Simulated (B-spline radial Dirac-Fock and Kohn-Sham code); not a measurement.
## K-line shifts caused by a second vacancy in Np

System: neutral neptunium in the configuration [Rn] 5f4 6d1 7s2.

Input file task.json (cfg lists n, l and occupation; rrms is the nuclear radius in fm):

```json
{"items": [{
  "Z": 93,
  "q": 0,
  "cfg": [[1, 0, 2], [2, 0, 2], [2, 1, 6], [3, 0, 2], [3, 1, 6], [3, 2, 10], [4, 0, 2], [4, 1, 6], [4, 2, 10], [4, 3, 14], [5, 0, 2], [5, 1, 6], [5, 2, 10], [5, 3, 4], [6, 0, 2], [6, 1, 6], [6, 2, 1], [7, 0, 2]],
  "A": 237,
  "rrms": 5.7436,
  "do": ["binding", "quiet", "double"]
}]}
```

Command: `python xray_run.py task.json out`

Model: relaxed Dirac-Fock hole states (ΔSCF) with Breit and QED corrections and a finite nucleus. Program: a radial B-spline solver. Each two-hole energy is an average over J within one jj subconfiguration, not an observable level; in light atoms, where LS coupling holds, the j-resolved values are not observed lines, and for a K spectator the Kα1 hypersatellite is nearly forbidden. The model has no electron correlation.

Lines without a spectator: Kα2 (K-L2) 97063.3 eV, Kα1 (K-L3) 101054.4 eV, Kβ3 (K-M2) 113291.7 eV, Kβ1 (K-M3) 114221.8 eV. Shifts in eV with one spectator hole (a dash: not computed, or left out as unreliable):

| spectator hole | Kα2 | Kα1 | Kβ3 | Kβ1 |
| --- | --- | --- | --- | --- |
| K (1s) | +1429.1 | +1612.8 | +1873.5 | +1917.8 |
| L2 (2p1/2) | +203.1 | +296.3 | – | +507.9 |
| L3 (2p3/2) | +112.6 | +138.9 | +311.9 | – |
| M2 (3p1/2) | – | +51.2 | +86.2 | +103.6 |
| M3 (3p3/2) | +19.19 | – | +59.3 | +62.8 |
| M4 (3d3/2) | +5.42 | +3.09 | – | – |
| M5 (3d5/2) | -1.03 | +4.82 | – | – |
